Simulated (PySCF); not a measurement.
H3BF3N, triplet, at the geometry of the source list (a higher spin typed on purpose: for a closed-shell molecule this is an excited state); PySCF with BLYP/6-31G.

The PySCF input:
```python
from pyscf import gto, scf, dft

mol = gto.Mole()
mol.atom = '''
    B    -0.10450000    0.52980000    0.66980000
    F     1.15300000    0.88640000    1.00610000
    F    -0.73210000   -0.22820000    1.59350000
    F    -0.85430000    1.53830000    0.17730000
    N     0.10540000   -0.53430000   -0.67550000
    H    -0.51130000   -0.22850000   -1.42320000
    H    -0.13300000   -1.47620000   -0.37730000
    H     1.07680000   -0.48730000   -0.97070000
'''
mol.basis = '6-31g'
mol.spin = 2
mol.verbose = 4
mol.build()

mf = dft.UKS(mol)
mf.xc = 'blyp'
mf.init_guess = '1e'
mf = mf.newton()
mf.kernel()
```

What the program printed (banner, timings and long lists left out):

```
PySCF version 2.14.0

[INPUT] verbose = 4
[INPUT] num. atoms = 8
[INPUT] num. electrons = 42
[INPUT] charge = 0
[INPUT] spin (= nelec alpha-beta = 2S) = 2
[INPUT] symmetry False subgroup None
[INPUT] Mole.unit = angstrom
[INPUT] Symbol           X                Y                Z      unit          X                Y                Z       unit  Magmom
[INPUT]  1 B     -0.104500000000   0.529800000000   0.669800000000 AA   -0.197476380017   1.001176900795   1.265738558234 Bohr   0.0
[INPUT]  2 F      1.153000000000   0.886400000000   1.006100000000 AA    2.178854221624   1.675053236814   1.901253453925 Bohr   0.0
[INPUT]  3 F     -0.732100000000  -0.228200000000   1.593500000000 AA   -1.383468495794  -0.431235501626   3.011278579494 Bohr   0.0
[INPUT]  4 F     -0.854300000000   1.538300000000   0.177300000000 AA   -1.614393028216   2.906965697418   0.335048441885 Bohr   0.0
[INPUT]  5 N      0.105400000000  -0.534300000000  -0.675500000000 AA    0.199177133529  -1.009680668355  -1.276509997144 Bohr   0.0
[INPUT]  6 H     -0.511300000000  -0.228500000000  -1.423200000000 AA   -0.966216967490  -0.431802419463  -2.689458220481 Bohr   0.0
[INPUT]  7 H     -0.133000000000  -1.476200000000  -0.377300000000 AA   -0.251333574567  -2.789613705083  -0.712993666798 Bohr   0.0
[INPUT]  8 H      1.076800000000  -0.487300000000  -0.970700000000 AA    2.034857090932  -0.920863540501  -1.834357149115 Bohr   0.0

nuclear repulsion = 191.968887723758
number of shells = 31
number of NR pGTOs = 122
number of NR cGTOs = 51
basis = 6-31g
ecp = {}

******** <class 'pyscf.soscf.newton_ah.SecondOrderUKS'> ********
method = SecondOrderUKS
initial guess = 1e
damping factor = 0
level_shift factor = 0
DIIS = <class 'pyscf.scf.diis.CDIIS'>
diis_start_cycle = 1
diis_space = 8
diis_damp = 0
SCF conv_tol = 1e-09
SCF conv_tol_grad = None
SCF max_cycles = 50
direct_scf = True
direct_scf_tol = 1e-13
number electrons alpha = 22  beta = 20
XC library pyscf.dft.libxc version 7.1.2
    S. Lehtola, C. Steigemann, M. J. T. Oliveira, and M. A. L. Marques,  SoftwareX 7, 1–5 (2018)
XC functionals = blyp
    A. D. Becke,  Phys. Rev. A 38, 3098 (1988)
    C. Lee, W. Yang, and R. G. Parr,  Phys. Rev. B 37, 785 (1988)
    B. Miehlich, A. Savin, H. Stoll, and H. Preuss,  Chem. Phys. Lett. 157, 200 (1989)
radial grids:
    Treutler-Ahlrichs [JCP 102, 346 (1995); DOI:10.1063/1.469408] (M4) radial grids

becke partition: Becke, JCP 88, 2547 (1988); DOI:10.1063/1.454033
pruning grids: <function nwchem_prune>
grids dens level: 3
symmetrized grids: False
atomic radii adjust function: <function treutler_atomic_radii_adjust>
small_rho_cutoff = 0
******** <class 'pyscf.dft.uks.UKS'> Newton solver flags ********
SCF tol = 1e-09
conv_tol_grad = None
max. SCF cycles = 50
direct_scf = True
direct_scf_tol = 1e-13
max_cycle_inner = 12
max_stepsize = 0.05
ah_start_tol = 1e+09
ah_level_shift = 0
ah_conv_tol = 1e-12
ah_lindep = 1e-14
ah_start_cycle = 1
ah_max_cycle = 40
ah_grad_trust_region = 2.5
kf_interval = 4
kf_trust_region = 5
canonicalization = True
Set conv_tol_grad to 3.16228e-05
Initial guess from hcore.

tot grids = 100160

Initial guess E= -265.272053288119  |g|= 5.62139
macro= 0  E= -284.108378997772  delta_E= -18.8363  |g|= 9.56996  3 KF 15 JK
macro= 1  E= -349.787801861522  delta_E= -65.6794  |g|= 11.2631  3 KF 15 JK
macro= 2  E= -373.352143201799  delta_E= -23.5643  |g|= 3.19624  3 KF 15 JK
macro= 3  E= -378.736630556508  delta_E= -5.38449  |g|= 1.3199  3 KF 15 JK
macro= 4  E= -380.535254588592  delta_E= -1.79862  |g|= 0.413679  3 KF 16 JK
macro= 5  E= -380.602976184248  delta_E= -0.0677216  |g|= 0.0937333  3 KF 13 JK
macro= 6  E= -380.649992011877  delta_E= -0.0470158  |g|= 0.0538433  3 KF 13 JK
macro= 7  E= -380.665711510984  delta_E= -0.0157195  |g|= 0.0193388  4 KF 23 JK
macro= 8  E= -380.669441247161  delta_E= -0.00372974  |g|= 0.000626411  5 KF 31 JK
macro= 9  E= -380.66944402391  delta_E= -2.77675e-06  |g|= 1.82142e-05  4 KF 32 JK
macro= 10  E= -380.669444023907  delta_E= 2.27374e-12  |g|= 1.09218e-05  1 KF 2 JK
Canonicalize SCF orbitals
macro X = 11  E=-380.669444023907  |g|= 1.09218e-05  total 36 KF 202 JK

converged SCF energy = -380.669444023907  <S^2> = 2.0019609  2S+1 = 3.001307
```
